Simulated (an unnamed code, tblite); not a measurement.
Cost and result up the ladder for InMe2F (C₂H₆FIn) (10 atoms). The state is a singlet with charge 0. Geometry: B3LYP-D4/def2-SVP.

```xyz
10

In    0.4001    0.0530   -0.1855
C     0.5905    0.1681    1.9693
H     0.3207   -0.7989    2.4192
H    -0.0793    0.9430    2.3700
H     1.6326    0.4121    2.2160
C    -1.0772   -0.2335   -1.7435
H    -1.7879    0.6063   -1.7411
H    -1.6335   -1.1672   -1.5749
H    -0.5607   -0.2768   -2.7120
F     2.1948    0.2938   -1.0175
```

The unnamed code on 4 threads of Intel Xeon on a shared host; xTB runs through tblite. Times are rough, summed over both states, and most runs start from the orbitals of an earlier one. PBE0-D4/def2-TZVP serves as the yardstick here, not as an exact answer. The other state is a doublet.

In the def2 sets In takes a core potential; there is no spin–orbit coupling. The xTB rows come from tblite.

Raw xTB energies of ions are shifted by several eV.

| level | functions | vertical IE (eV) | difference from PBE0-D4/def2-TZVP (eV) |
| --- | --- | --- | --- |
| r2SCAN-D4/def2-TZVP (with forces) | 179 | 9.45 | -0.21 |
| GFN1-xTB | 33 | 13.81 | 4.14 |
| PBE-D4/def2-TZVP | 179 | 9.39 | -0.28 |
| PBE0-D4/def2-TZVP | 179 | 9.67 | 0.00 |
| GFN2-xTB | 27 | 13.83 | 4.16 |

Problem. Estimate how long each takes.

Solution. PBE-D4/def2-TZVP 5.9 s; PBE0-D4/def2-TZVP 8.7 s; r2SCAN-D4/def2-TZVP (with forces) 9.8 s. On shared hardware such times vary by a factor of up to 3.

Timing (inputs of 10 atoms), on Intel Xeon at 2.5 GHz: r2SCAN-D4/def2-TZVP single point in the unnamed code (2 runs), 3.8 to 6 s each on 4 threads. Each time covers all that its run computed. The machines were shared, and the unnamed code was a development build.
